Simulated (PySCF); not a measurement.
Isomers of C6H7O3 (doublet state), one GFN2-xTB conformer each. Single-point energies are computed at B3LYP/pcH-1 (PySCF, gas phase, no added dispersion term), electronic only. GFN2-xTB treats the open shell by occupation alone, and not every SCF solution was tested for stability.

| SMILES | GFN2-xTB relative energy (kcal/mol) |
| --- | --- |
| C#C/C(=C/O[CH]O)OC | 77.4 |
| CO[C](O)C1=CCC1=O | 30.9 |
| O=C[C]1CCCC(=O)O1 | 0.0 |
| O=CO[C]1CC[C@@H]2O[C@H]12 | 18.6 |

Conformers: `[CH:1]#[C:2]/[C:3](=[CH:4]/[O:5][CH:6][OH:7])[O:8][CH3:9]` (doublet state) with C3–C4–O5–C6 -170°, C4–O5–C6–O7 -165°, O5–C6–O7–H -17°, C2–C3–O8–C9 0°; `[CH3:1][O:2][C:3]([OH:4])[C:5]1=[CH:6][CH2:7][C:8]1=[O:9]` (doublet state) with C1–O2–C3–O4 0°, O2–C3–O4–H 180°, O2–C3–C5–C6 0°; `[O:1]=[CH:2][C:3]1[CH2:4][CH2:5][CH2:6][C:7](=[O:8])[O:9]1` (doublet state) with O1–C2–C3–C4 1°, C2–C3–C4–C5 -155°, C3–C4–C5–C6 -52°, C4–C5–C6–C7 57°, C5–C6–C7–O8 149°; `[O:1]=[CH:2][O:3][C:4]1[CH2:5][CH2:6][C@@H:7]2[O:8][C@H:9]12` (doublet state) with O1–C2–O3–C4 3°, C2–O3–C4–C5 -172°, O3–C4–C5–C6 155°, C4–C5–C6–C7 20°, C5–C6–C7–O8 51°, C6–C7–O8–C9 -99°.

What does B3LYP/pcH-1 give for the same structures?

```
                   SMILES  B3LYP/pcH-1 E (Eh)  B3LYP/pcH-1 (kcal/mol)  GFN2-xTB (kcal/mol)  point group
        O=C[C]1CCCC(=O)O1          -458.51719                     0.0                  0.0           C1
        CO[C](O)C1=CCC1=O          -458.45950                    36.2                 30.9           Cs
O=CO[C]1CC[C@@H]2O[C@H]12          -458.44881                    42.9                 18.6           C1
       C#C/C(=C/O[CH]O)OC          -458.36643                    94.6                 77.4      near Cs
```

Both levels put the same isomer lowest; measured from each level's own lowest isomer, the values differ by up to 24.3 kcal/mol (O=CO[C]1CC[C@@H]2O[C@H]12: 18.6 against 42.9). As drawn, the highest has an O–H bond, which the lowest lacks.

Cost: 4 timed runs behind this (inputs of 16 atoms) took 96 s to 2.4 min of wall time each, on one thread of Arm Neoverse V1 or Arm Neoverse V2 (where recorded). Some hosts were shared, so the times are rough.
